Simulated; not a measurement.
Input (CCSD(T,full)/cc-pwCVTZ): A basis named .json is the Basis Set Exchange file of that set.

Input:
```yaml
crystal:
  periodic: [false, false, false]
  atoms:
    - {symbol: C, position_ang: [-2.22242270, 0.37209345, -0.23874821]}
    - {symbol: C, position_ang: [-0.94632448, -0.26112626, 0.23295157]}
    - {symbol: O, position_ang: [0.19165250, 0.50256983, -0.40581113]}
    - {symbol: C, position_ang: [1.39909688, 0.22359810, -0.21483914]}
    - {symbol: O, position_ang: [1.87681025, -0.71014174, 0.51736847]}
    - {symbol: H, position_ang: [-2.31943113, 0.30384028, -1.32105929]}
    - {symbol: H, position_ang: [-3.05412410, -0.16974955, 0.21508881]}
    - {symbol: H, position_ang: [-2.28309718, 1.41410436, 0.07108766]}
    - {symbol: H, position_ang: [-0.79981487, -0.16988556, 1.30981547]}
    - {symbol: H, position_ang: [-0.83660099, -1.29396637, -0.09965610]}
    - {symbol: H, position_ang: [2.13755298, 0.83842824, -0.72445119]}
    - {symbol: H, position_ang: [1.22571516, -1.26958782, 0.98053060]}
basis:
  gaussian:
    orbitals: cc-pwCVTZ.json
total_charge: 1
magnetization: {spin_polarized: false}
correlation: {method: ccsd_t, frozen_orbitals: {C: 0, H: 0, O: 0}}
```

Output:

```
WARN dft: RAYON_NUM_THREADS=4 ignored (pool sized by the plan → 4); use --threads N
Functional definition: HF
integrals: 2.98 GiB planned
1825 factors; integrals over basis functions are off by at most 1.3e-3 eV
mean field: 1.57 GiB planned
mean field evaluation 1: about -7266.4400 eV, gradient 5.3e1 eV
mean field evaluation 2: about -7266.9053 eV, gradient 5.3e1 eV
mean field evaluation 4: about -7272.2199 eV, gradient 4.8e0 eV
mean field evaluation 8: about -7272.2999 eV, gradient 4.3e-1 eV
mean field evaluation 16: about -7266.4386 eV, gradient 5.3e1 eV
mean field -7272.30073685 eV, -267.2521227367 hartree, gradient 5.9e-6 eV, S^2 0.000000; 0 other end points of the search recorded, 0 dependent functions left out
reference -7272.30073685 eV, -267.2521227367 hartree; 20, 20 occupied and 293, 293 virtual orbitals, 1825 factors
second order -33.10546435 eV of doubles, -0.00000000 eV of singles
coupled cluster: 7.97 GiB planned
cycle   1  -33.29957158 eV  change   -1.9e-1 eV  update   1.2e-1
cycle   2  -34.01954672 eV  change   -7.2e-1 eV  update   3.5e-2
cycle   3  -34.18934653 eV  change   -1.7e-1 eV  update   2.0e-2
cycle   4  -34.16300174 eV  change    2.6e-2 eV  update   5.5e-3
cycle   5  -34.16237541 eV  change    6.3e-4 eV  update   2.5e-3
cycle   6  -34.16345892 eV  change   -1.1e-3 eV  update   5.9e-4
cycle   7  -34.16302404 eV  change    4.3e-4 eV  update   2.6e-4
cycle   8  -34.16285706 eV  change    1.7e-4 eV  update   7.7e-5
cycle   9  -34.16287664 eV  change   -2.0e-5 eV  update   4.0e-5
perturbative correction -1.17605543 eV, -0.0432192399 hartree
Total energy: -7307.63966892 eV, -268.5508045366 hartree
```
